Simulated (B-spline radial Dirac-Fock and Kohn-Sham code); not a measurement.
# Electron momentum distribution of Po³⁸⁺: Compton profiles

System: polonium as Po³⁸⁺, configuration [Kr] 4d10.

Input of the calculation (task.json; shells as n, l, electrons):

```json
{"items": [{
  "Z": 84,
  "q": 38,
  "cfg": [[1, 0, 2], [2, 0, 2], [2, 1, 6], [3, 0, 2], [3, 1, 6], [3, 2, 10], [4, 0, 2], [4, 1, 6], [4, 2, 10]],
  "A": 209,
  "rrms": 5.5628,
  "do": ["scatter"],
  "s": [0.0, 0.03, 0.04, 0.05, 0.06, 0.07, 0.09, 0.11, 0.13, 0.16, 0.2, 0.25, 0.3, 0.37, 0.46, 0.56, 0.69, 0.84, 1.04, 1.27, 1.56, 1.92, 2.36],
  "pz": [0, 0.1, 0.14, 0.21, 0.3, 0.44, 0.64, 0.93, 1.3, 1.9, 2.8, 4.1, 5.9, 8.6, 12.0, 18.0, 26.0, 38.0, 55.0, 80.0, 120.0],
  "hv_scatter": [10000, 17479.3, 20000, 30000, 100000, 200000, 500000, 1000000]
}]}
```

Launch: `python xray_run.py task.json out`

Method: the impulse approximation on configuration-average Dirac-Fock orbitals. Computed with a radial atomic solver. pz is in atomic units of momentum; subshell profiles are per electron, for a selection of subshells; open shells are spread over both j values by their weights.

```
  pz   J total   J 3d3/2   J 4p3/2   J 4d3/2   J 4d5/2
   0     2.147    0.0271    0.0810    0.0596    0.0607
0.44     2.142    0.0271    0.0810    0.0596    0.0607
0.64     2.138    0.0271    0.0810    0.0596    0.0607
0.93     2.127    0.0271    0.0809    0.0596    0.0607
 1.3     2.108    0.0271    0.0806    0.0596    0.0607
 1.9     2.063    0.0271    0.0790    0.0595    0.0606
 2.8     1.962    0.0271    0.0732    0.0590    0.0600
 4.1     1.746    0.0270    0.0566    0.0559    0.0566
 5.9     1.370    0.0268    0.0286    0.0439    0.0437
 8.6    0.8853    0.0256   0.00865    0.0193    0.0185
  12    0.5687    0.0217   0.00708   0.00472   0.00449
  18    0.3119    0.0121   0.00235   0.00292   0.00300
  26    0.1469   0.00400  0.000502   0.00145   0.00138
  38   0.05638  0.000657  0.000387  0.000262  0.000227
  55   0.02016  6.58e-05  0.000115  2.61e-05  2.01e-05
  80  0.006848  4.44e-06  1.73e-05  1.71e-06  1.11e-06
 120  0.001921    < 1e-6  1.51e-06    < 1e-6    < 1e-6
```

J(0) = 2.147. The 4d5/2 subshell gives the largest part, 17 %.

Mean momentum ⟨p⟩ by subshell (a.u.): 1s1/2 94.3, 2s1/2 33.6, 2p1/2 44.0, 2p3/2 37.1, 3s1/2 17.0, 3p1/2 20.3, 3p3/2 18.3, 3d3/2 21.9, 3d5/2 21.2, 4s1/2 9.85, 4p1/2 11.1, 4p3/2 10.3, 4d3/2 11.6, 4d5/2 11.4.
